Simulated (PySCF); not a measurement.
**Simulated absorption spectrum**

C3H9Si (charge +1).
InChI=1S/C3H9Si/c1-4(2)3/h1-3H3/q+1

Computed, not measured: TDDFT wB97X-D/def2-SVPD, vertical, gas phase, core orbitals frozen in the response in PySCF 2.14.0, density-fitted response routines. Geometry: GFN2-xTB; no solvent, vibrations or thermal averaging.

Computed states:

```csv
state,E (eV),f
S1,5.45,0.0000
S2,5.49,0.0001
S3,7.38,0.0004
S4,7.91,0.057
S5,7.95,0.064
S6,8.07,0.0064
S7,8.14,0.0011
S8,8.55,0.0013
```

Broadening: Gaussians 0.25 eV wide at half height, area fixed by f = 4.319×10⁻⁹ ∫ε dν̃. The width is an assumption, not a result. The curve ends short of the highest state used, and states not computed would add to its high-energy end.

Question: What does the envelope look like, and where are its maxima?

Answer: 
(E (eV), ε (L mol⁻¹ cm⁻¹)): (5.08, 0), (5.16, 0), (5.24, 0), (5.32, 2), (5.40, 5), (5.49, 6), (5.57, 5), (5.65, 2), (5.73, 0), (5.82, 0), (5.90, 0), (5.98, 0), (6.06, 0), (6.14, 0), (6.23, 0), (6.31, 0), (6.39, 0), (6.47, 0), (6.55, 0), (6.64, 0), (6.72, 0), (6.80, 0), (6.88, 0), (6.96, 0), (7.05, 0), (7.13, 2), (7.21, 11), (7.29, 27), (7.37, 39), (7.46, 30), (7.54, 29), (7.62, 189), (7.70, 1231), (7.78, 4688), (7.87, 10961), (7.95, 13128)

Maxima: 226 nm (5.48 eV), ε about 6.4, made up of S1 (16%) and S2 (84%); 168 nm (7.38 eV), ε about 39, made up of S3 (100%); 156 nm (7.94 eV), ε about 13000, made up of S4 (46%) and S5 (52%) (ε in L mol⁻¹ cm⁻¹; maxima over ε = 5, shares over 10%).

Question: Does any computed singlet lie in the visible range?

Answer: No computed singlet lies in the visible range (380 to 750 nm); the lowest, at 227 nm, stands 2.19 eV above its violet end (3.26 eV).

Question: On this curve, what absorbance would a 10⁻⁵ mol/L sample give at 222 nm over a 1 cm path?

Answer: 222 nm is 5.585 eV, where ε is about 4.2 L mol⁻¹ cm⁻¹, so A = ε c l ≈ 4.2e-05 (Beer–Lambert, with the gas-phase spectrum and the assumed width).

Question: Coming from long wavelengths, where does ε first pass 100 L mol⁻¹ cm⁻¹?

Answer: At about 163 nm (7.60 eV), 2.14 eV above S1.

Run time: the TDDFT wB97X-D/def2-SVPD run behind this (13 atoms in its input) took 12 s (wall time) on one thread (processor not recorded).
